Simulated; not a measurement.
The same path of BFH2O2 + H2 (8 atoms, charge 0, multiplicity 1) was run 3 times with different band settings. Lost on the way: B1–O2, H7–H8. Made: B1–H7, O2–H8.

Level of theory: RKS BHLYP-D4/6-31G* in the program.

Relaxed end points:

```xyz
8
Properties=species:S:1:pos:R:3
B -0.163 -0.686 -0.119
O 0.016 -0.382 1.190
H -0.809 -0.256 1.656
O 0.883 -0.900 -0.937
H 1.718 -0.808 -0.480
F -1.387 -0.780 -0.619
H 0.250 2.937 1.380
H 0.303 2.204 1.350
```

```xyz
8
Properties=species:S:1:pos:R:3
B 0.067 0.363 -0.465
O 0.066 0.159 1.952
H -0.872 -0.035 1.983
O 1.251 -0.189 -0.773
H 1.215 -1.147 -0.768
F -1.034 -0.396 -0.411
H -0.040 1.542 -0.433
H 0.158 1.032 2.336
```

Common settings: movable images 7; climbing image yes; optimiser quadratic models (default); start path through a guess of the saddle point; force threshold 0.05 eV/Å; iteration limit 60; end points relaxed.

| run | spring |
| --- | --- |
| 1 | 5.0 eV/Å² |
| 2 | 50.0 eV/Å² |
| 3 | 20.0 eV/Å² |

Q: What does each run give, and how far can it be trusted?

A: Run 1: converged after 14 iterations, highest image 2.701 eV above the first end. Neighbouring images differ by up to 1.8 eV, so the band resolves the path poorly. A vibrational analysis at the climbing image gives 2 clearly imaginary modes (1671i, 200i cm⁻¹): a point of higher order. A lower path may pass nearby, or the ends, which weren't checked, may share the extra mode.
Run 2: converged after 30 iterations, highest image 2.646 eV above the first end. Beside the main top the profile has a ripple of under 15 meV (maxima at images 4, 7), which may be a very shallow well or noise. Neighbouring images differ by up to 2.2 eV, so the band resolves the path poorly. The order of the point at the top wasn't checked.
Run 3: converged after 34 iterations, highest image 2.646 eV above the first end. Beside the main top the profile has a ripple of under 15 meV (maxima at images 4, 7), which may be a very shallow well or noise. Neighbouring images differ by up to 2.2 eV, so the band resolves the path poorly. The order of the point at the top wasn't checked.
The orbitals stay closed-shell, which can raise the energy where a bond breaks towards radicals; this wasn't checked here.

Wall time of the runs: BHLYP-D4/6-31G* relaxation (2 runs, 8 atoms), 27 to 56 s each; BHLYP-D4/6-31G* vibrational analysis, 58 s; BHLYP-D4/6-31G* path search (3 runs, 8 atoms), 3 to 6.8 min each. They ran on one thread of Arm Neoverse V2. Launch command: `dft run input.yaml --threads 1 --pin off --max-ram 2048MiB --backend cpu --events-out ev --progress --plain --runs-dir out`. This isn't a like-for-like benchmark. The hosts were shared with other jobs. The program was a development build.
